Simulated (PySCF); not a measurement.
# Spinor energies of Rn⁺ (radon, charge +1)

Start: [Xe] 4f14 5d10 6s2 6p5; 6p1/2 filled at m_j = +1/2; 6p3/2 filled at m_j = -3/2, -1/2, +1/2, +3/2. Calculated with PySCF 2.14 in x2c-TZVPPall-2c (11s11p9d3f, 110 functions): generalised Hartree-Fock with the X2C-1e Hamiltonian and a Gaussian nucleus; one run each with spin-orbit coupling (SO) screened by Boettger's factors, then bare. This is a chosen level, not necessarily the ground level.

| spinor shell | electrons | ε, screened SO (eV) | ε, bare SO (eV) | weight of nominal j (bare SO) | rms radius, bare SO (bohr) |
| --- | --- | --- | --- | --- | --- |
| 1s1/2 | 2 | -98941.3 | -98938.3 | 1.000 | 0.0169 |
| 2s1/2 | 2 | -18185.6 | -18184.6 | 1.000 | 0.0683 |
| 2p1/2 | 2 | -17470.9 | -17531.8 | 1.000 | 0.0574 |
| 2p3/2 | 4 | -14716.4 | -14699.3 | 1.000 | 0.0664 |
| 3s1/2 | 2 | -4544.1 | -4543.8 | 1.000 | 0.174 |
| 3p1/2 | 2 | -4221.2 | -4234.8 | 1.000 | 0.166 |
| 3p3/2 | 4 | -3590.3 | -3586.3 | 1.000 | 0.184 |
| 3d3/2 | 4 | -3072.3 | -3083.1 | 1.000 | 0.160 |
| 3d5/2 | 6 | -2940.5 | -2933.7 | 1.000 | 0.165 |
| 4s1/2 | 2 | -1132.8 | -1132.7 | 1.000 | 0.379 |
| 4p1/2 | 2 | -989.32 | -992.81 | 1.000 | 0.380 |
| 4p3/2 | 4 | -828.64 | -827.61 | 1.000 | 0.416 |
| 4d3/2 | 4 | -596.51 | -599.04 | 1.000 | 0.420 |
| 4d5/2 | 6 | -565.76 | -564.17 | 1.000 | 0.432 |
| 4f5/2 | 6 | -260.10 | -262.02 | 1.000 | 0.439 |
| 4f7/2 | 8 | -253.04 | -251.54 | 1.000 | 0.444 |
| 5s1/2 | 2 | -238.69 | -238.68 | 1.000 | 0.821 |
| 5p1/2 | 2 | -184.07 | -184.81 | 1.000 | 0.872 |
| 5p3/2 | 4 | -150.87 | -150.66 | 1.000 | 0.951 |
| 5d3/2 | 4 | -69.658 | -70.067 | 1.000 | 1.12 |
| 5d5/2 | 6 | -64.919 | -64.682 | 1.000 | 1.17 |
| 6s1/2 | 2 | -37.895 | -37.900 | 0.998 | 2.00 |
| 6p1/2 | 1 | -24.493 | -24.595 | 1.000 | 2.28 |
| 6p3/2 | 4 | -19.005 | -18.985 | 0.999 | 2.59 |

```tsv
quantity	screened SO	bare SO
E (hartree)	-23589.00294	-23592.02423
M_J	1/2	1/2
⟨J²⟩	0.763	0.763
⟨L²⟩	2.302	2.322
⟨S²⟩	1.029	1.049
```

Each row is a mean over spinors that exchange with the open shell spreads, by up to 1.079 eV (6s1/2).

Breit and QED terms are absent; they matter most for the inner s and p1/2 levels.

Densities and radii are taken from the X2C orbitals without a picture-change correction, which distorts them close to the nucleus.
